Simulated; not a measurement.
Reactions of C2H7NSi (`NC1C[SiH2]1`).

Gas-phase electronic energies from the program, PBE0-D4/def2-TZVP geometries. CCSD(T)/CBS adds triple-zeta CCSD(T) − MP2 to the extrapolated MP2 energy (def2 sets, frozen cores). This one scheme is used for every species, atoms too. Double bonds are as drawn, so ΔE can hold a change between cis and trans. Functionals use def2-TZVPP. No spin–orbit coupling; open shells (•) take unrestricted orbitals. Spin–orbit coupling would lower the free atoms: a little for C, Si. Each species was taken in one conformer, which may not be the lowest. Close contacts that the SMILES don't draw, and that count in the energies: Si···N 2.31 Å in `C1NC[SiH2]1`.

```csv
reaction,PBE0-D4 (kJ/mol),CCSD/CBS(def2) (kJ/mol),CCSD(T)/def2-SVP (kJ/mol),revPBE-D4 (kJ/mol)
`NC1C[SiH2]1` + H–F → `FC1C[SiH2]1` + NH₃,24,28,27,23
`NC1C[SiH2]1` + H₂O → `OC1C[SiH2]1` + NH₃,21,24,21,21
`NC1C[SiH2]1` → `C=C(N)[SiH3]`,-52,-63,-66,-60
`NC1C[SiH2]1` → `N=CC[SiH3]`,-59,-73,-85,-68
`NC1C[SiH2]1` → `CC(=N)[SiH3]`,-50,-65,-80,-63
`NC1C[SiH2]1` → 2 C• + 7 H• + N• + Si•,3912,3838,3667,3885
`NC1C[SiH2]1` → `C/N=C\[SiH3]`,-7,-20,-39,-22
`NC1C[SiH2]1` → `C=NC[SiH3]`,-16,-31,-50,-28
`NC1C[SiH2]1` → `C1NC[SiH2]1`,-21,-24,-21,-20
`NC1C[SiH2]1` → `C/C=N\[SiH3]`,-91,-108,-113,-100
```

Problem. Give the CCSD(T)/CBS values in the same order. (Estimate.)

Solution. The program gave: 29, 24, -62, -72, -65, 3894, -20, -30, -22, -106 kJ/mol.

Largest T1 diagnostic: 0.013, for `C/C=N\[SiH3]`.

Wall times of runs on species here (2 to 11 atoms): revPBE-D4/def2-TZVPP single point (13 runs), 0.15 to 3.3 s each; PBE0-D4/def2-TZVPP single point (13 runs), 0.15 to 4.4 s each; PBE0-D4/def2-TZVP relaxation (13 runs), 0.76 to 97 s each; CCSD(T)/def2-TZVPP single point (13 runs), 0.25 s to 8.4 min each. They ran on 2 threads of various AMD EPYC, Arm Neoverse and Intel Xeon processors (where recorded). Some hosts were shared, and the program was a development build.
